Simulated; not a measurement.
The flerovium ion Fl22+, configuration [Xe] 4f14 5d10 5f(5/2: 6, 7/2: 5) 6s1 6p(1/2: 2, 3/2: 0) (not the ground configuration).

All-electron calculation, Dirac Kohn-Sham, relativistic LDA (MacDonald-Vosko exchange, VWN5 correlation), spin-unpolarised, spherical densities, finite nucleus; Fermi nuclear charge, rms radius 6.1 fm (estimated from 0.836 A^(1/3) + 0.57 fm). Program: a radial shooting solver on a logarithmic mesh with Libxc functionals.

Energy parts (eV):
| part | energy |
|---|---|
| total | -1343849.90 |
| kinetic | 1946892.61 |
| electron-nucleus | -3706622.31 |
| Hartree | 430055.09 |
| exchange-correlation | -14175.29 |

Orbitals (lengths in bohr, moments of r in powers of bohr; <r^-3> diverges for s and p1/2):
1s1/2: occ. 2; eigenvalue (eV) -199550.2; <1/r> 193.2; <r^4> 5.697e-08; small-component weight 2.14e-01
2s1/2: occ. 2; eigenvalue (eV) -41308.27; <1/r> 52.11; <r^4> 6.733e-06; small-component weight 5.30e-02
2p1/2: occ. 2; eigenvalue (eV) -40336.54; <1/r> 52.98; <r^4> 3.457e-06; small-component weight 5.38e-02
2p3/2: occ. 4; eigenvalue (eV) -28571.46; <1/r> 29.26; <r^4> 0.00001096; <r^-3> 78390; small-component weight 4.01e-02
3s1/2: occ. 2; eigenvalue (eV) -11486.46; <1/r> 18.17; <r^4> 0.0002432; small-component weight 1.87e-02
3p1/2: occ. 2; eigenvalue (eV) -10998.98; <1/r> 18.29; <r^4> 0.0001942; small-component weight 1.88e-02
3p3/2: occ. 4; eigenvalue (eV) -8139.249; <1/r> 11.96; <r^4> 0.0004448; <r^-3> 21520; small-component weight 1.47e-02
3d3/2: occ. 4; eigenvalue (eV) -7367.027; <1/r> 11.87; <r^4> 0.0002654; <r^-3> 3918; small-component weight 1.46e-02
3d5/2: occ. 6; eigenvalue (eV) -6885.432; <1/r> 10.96; <r^4> 0.0003264; <r^-3> 2570; small-component weight 1.38e-02
4s1/2: occ. 2; eigenvalue (eV) -3656.403; <1/r> 7.721; <r^4> 0.004533; small-component weight 7.34e-03
4p1/2: occ. 2; eigenvalue (eV) -3413.970; <1/r> 7.670; <r^4> 0.004323; small-component weight 7.29e-03
4p3/2: occ. 4; eigenvalue (eV) -2591.275; <1/r> 5.514; <r^4> 0.008777; <r^-3> 6383; small-component weight 5.70e-03
4d3/2: occ. 4; eigenvalue (eV) -2212.558; <1/r> 5.355; <r^4> 0.008201; <r^-3> 1143; small-component weight 5.48e-03
4d5/2: occ. 6; eigenvalue (eV) -2081.057; <1/r> 5.028; <r^4> 0.009690; <r^-3> 721.5; small-component weight 5.16e-03
4f5/2: occ. 6; eigenvalue (eV) -1582.260; <1/r> 4.825; <r^4> 0.007724; <r^-3> 198.5; small-component weight 4.81e-03
4f7/2: occ. 8; eigenvalue (eV) -1543.041; <1/r> 4.703; <r^4> 0.008344; <r^-3> 179.1; small-component weight 4.68e-03
5s1/2: occ. 2; eigenvalue (eV) -1312.728; <1/r> 3.603; <r^4> 0.06273; small-component weight 2.86e-03
5p1/2: occ. 2; eigenvalue (eV) -1202.028; <1/r> 3.512; <r^4> 0.06725; small-component weight 2.76e-03
5p3/2: occ. 4; eigenvalue (eV) -956.5259; <1/r> 2.685; <r^4> 0.1307; <r^-3> 1916; small-component weight 2.13e-03
5d3/2: occ. 4; eigenvalue (eV) -793.1800; <1/r> 2.506; <r^4> 0.1609; <r^-3> 317.7; small-component weight 1.92e-03
5d5/2: occ. 6; eigenvalue (eV) -757.3721; <1/r> 2.376; <r^4> 0.1877; <r^-3> 197.9; small-component weight 1.80e-03
6s1/2: occ. 1; eigenvalue (eV) -592.3273; <1/r> 1.776; <r^4> 0.7339; small-component weight 1.07e-03
5f5/2: occ. 6; eigenvalue (eV) -558.6754; <1/r> 2.094; <r^4> 0.2818; <r^-3> 45.10; small-component weight 1.45e-03
5f7/2: occ. 5; eigenvalue (eV) -549.9575; <1/r> 2.050; <r^4> 0.3008; <r^-3> 40.45; small-component weight 1.41e-03
6p1/2: occ. 2; eigenvalue (eV) -546.0593; <1/r> 1.704; <r^4> 0.8491; small-component weight 1.01e-03
6p3/2: occ. 0; eigenvalue (eV) -470.3951; <1/r> 1.400; <r^4> 1.467; <r^-3> 615.2; small-component weight 8.26e-04

The highest occupied level is 6p1/2 at -546.06 eV. The electron density at the nucleus is 4.094e+07 e/bohr^3. The density falls to 0.001 e/bohr^3 at r = 1.75 bohr. Summed over all electrons, <r^2> = 15.32 bohr^2, which gives a Langevin (diamagnetic) susceptibility term of -12.1 x 10^-6 cm^3/mol.

Run time: the run behind this took 0.18 s (wall time) on one thread (processor not recorded).
